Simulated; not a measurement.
Consider the formal hydrolysis of the In–S bond: `C[CH2][In]([OH])[SH]` + H₂O → `C[CH2][In]([OH])[OH]` + H₂S.

Computed with an electronic-structure code on PBE0-D4/def2-TZVP structures; ΔE is electronic, products minus reactants. CBS: MP2 limit from def2 TZ/QZ plus the TZ coupled-cluster correction, frozen cores. This one scheme is used for every species. Functionals use def2-TZVPP. B3LYP here is the variant with VWN-RPA as its local correlation; programs differ in this. Elements past krypton have def2 core potentials. For In outer-core shells are correlated without core-valence functions, which leaves a few kJ/mol of doubt a bond. Each species was taken in one conformer, which may not be the lowest.

`C[CH2][In]([OH])[SH]`:

```xyz
12

C     0.213    0.302   -1.940
C     0.915    0.356   -0.591
In   -0.332   -0.233    1.062
O     0.207   -0.295    2.979
S    -2.607   -0.928    0.928
H     0.887    0.610   -2.746
H    -0.656    0.963   -1.974
H    -0.139   -0.704   -2.177
H     1.274    1.364   -0.367
H     1.791   -0.298   -0.569
H     1.116   -0.030    3.136
H    -2.669   -1.107    2.258
```

H₂O:

Z-matrix (Å, degrees):
```
O
H 1 0.960
H 1 0.960 2 105.1
```

`C[CH2][In]([OH])[OH]`:

Cartesian coordinates in Å:
```
C -1.842 -0.677 0.082
C -1.014 0.473 -0.480
In 1.068 0.336 -0.013
O 1.889 1.073 1.649
O 2.415 -0.573 -1.168
H -2.897 -0.558 -0.184
H -1.789 -0.727 1.172
H -1.519 -1.645 -0.308
H -1.359 1.432 -0.091
H -1.088 0.515 -1.569
H 2.832 0.912 1.717
H 3.304 -0.562 -0.806
```

H₂S:

```xyz
3

S    -0.574   -0.088   -0.216
H    -0.060    0.634    0.791
H     0.634   -0.547   -0.575
```

```tsv
level	ΔE (kJ/mol)	difference from CCSD(T)/CBS
PBE-D4	63.2	-0.1
r2SCAN-D4	63.5	0.2
PBE0-D4	70.3	7.0
B3LYP-D4	61.2	-2.1
ωB97X-V	59.3	-4.0
ωB97M-V	62.9	-0.4
B2PLYP	58.3	-5.0
PBE	60.4	-2.9
r2SCAN	62.7	-0.6
PBE0	67.6	4.3
B3LYP	56.7	-6.6
HF/def2-TZVPP	64.0	0.7
MP2/def2-TZVPP	66.3	3.0
SCS-MP2/def2-TZVPP	60.3	-3.0
CCSD/def2-TZVPP	62.3	-1.0
CCSD(T)/def2-TZVPP	62.5	-0.8
HF/def2-QZVPP	62.7	-0.6
MP2/def2-QZVPP	66.3	3.0
SCS-MP2/def2-QZVPP	60.6	-2.7
HF/CBS(def2)	62.5	-0.8
MP2/CBS(def2)	67.1	3.8
CCSD/CBS(def2)	63.1	-0.2
CCSD(T)/CBS	63.3	0
```

Largest T1 diagnostic among the species: 0.015.

From PBE to PBE0 (25 % exact exchange), in def2-TZVPP and without D4, ΔE moves by +7.2 kJ/mol. The D4 term adds +4.6 kJ/mol with B3LYP and +2.6 kJ/mol with PBE0; it sums over pairs of atoms, weighted by their polarisabilities, and B3LYP, whose exchange is more repulsive, gets the larger term.

CCSD(T)/CBS has its own doubt, a few kJ/mol and more with outer-core shells, so smaller differences from it don't rank the levels.

Wall-clock times of runs on species here (3 to 12 atoms): B97M-V/def2-TZVPP single point (3 runs), 0.55 to 12 s each on 2 to 4 threads; wB97X-V/def2-TZVPP single point (4 runs), 0.45 to 10 s each on 2 to 4 threads, plus one NVIDIA H100 GPU for one of the runs; B3LYP-D4/def2-TZVPP single point (4 runs), 0.25 to 6.5 s each on 2 to 4 threads, plus one NVIDIA H100 GPU for one of the runs; PBE0-D4/def2-TZVP vibrational analysis (3 runs), 0.8 s to 3.6 min each on 2 to 4 threads; CCSD(T)/def2-QZVPP single point (2 runs), 1.4 to 8 s each on 2 threads; MP2/def2-QZVPP single point (2 runs), 5.5 to 41 s each on 2 to 4 threads, plus one NVIDIA H100 GPU for one of the runs. They ran on AMD EPYC 7R13 or Arm Neoverse V1 (where recorded). Some hosts and some GPUs were shared, so the times are rough. The program was a development build.
